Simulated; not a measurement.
The uranium ion U2+, configuration [Rn] 5f4. All-electron calculation, scalar-relativistic Kohn-Sham, XLYP, spin-polarised, spherical densities, finite nucleus; open shells are filled with parallel spins first (spin-orbit coupling, left out, can overturn this in heavy ions); Fermi nuclear charge, rms radius 5.8571 fm. Program: a radial shooting solver on a logarithmic mesh with Libxc functionals.

Normalised radial functions P(r) = r R(r), r in bohr:

```
   r/bohr * 5d down, o 6s down, + 6p up (the largest magnitude, 1.21, reaches the edge; | marks zero, & curves that meet)
 0.001782                             & o
 0.002396                             & o
 0.003221                             &  o
 0.004296                             &  o
 0.005776                             *+ o
 0.007765                             *+ o
  0.01044                             * &
  0.01404                             |&+
  0.01887                            o|* +
  0.02537                          o  | * +
  0.03411                         o   |  +*
  0.04586                         o   | +   *
  0.06166                             &        *
   0.0829                          +  |   o      *
   0.1115                        +    |     o  *
   0.1487                           + | &
   0.1999                    *   o    |  +
   0.2687              *      o       |      +
   0.3613                    *        o +
   0.4857                      +      |       *  o
   0.6531                   +         |        o              *
    0.878                      o     +|                          *
     1.18        o                    |            +    *
    1.587         o                   |       *           +
    2.134                 o           | *             +
    2.869                         o   *       +
    3.857                            o*  +
    5.186                             &
```

5d down: eigenvalue -106.53 eV, 2 radial nodes at r = 0.156, 0.427 bohr, <r> = 0.885 bohr, 90 % of the charge inside 1.29 bohr. 6s down: eigenvalue -56.612 eV, 5 radial nodes at r = 0.0154, 0.0633, 0.163, 0.358, 0.780 bohr, <r> = 1.49 bohr, 90 % of the charge inside 2.12 bohr. 6p up: eigenvalue -34.531 eV, 4 radial nodes at r = 0.0595, 0.169, 0.390, 0.889 bohr, <r> = 1.83 bohr, 90 % of the charge inside 2.65 bohr.

Timing: the calculation behind this took 0.32 s of wall time on one thread (processor not recorded).
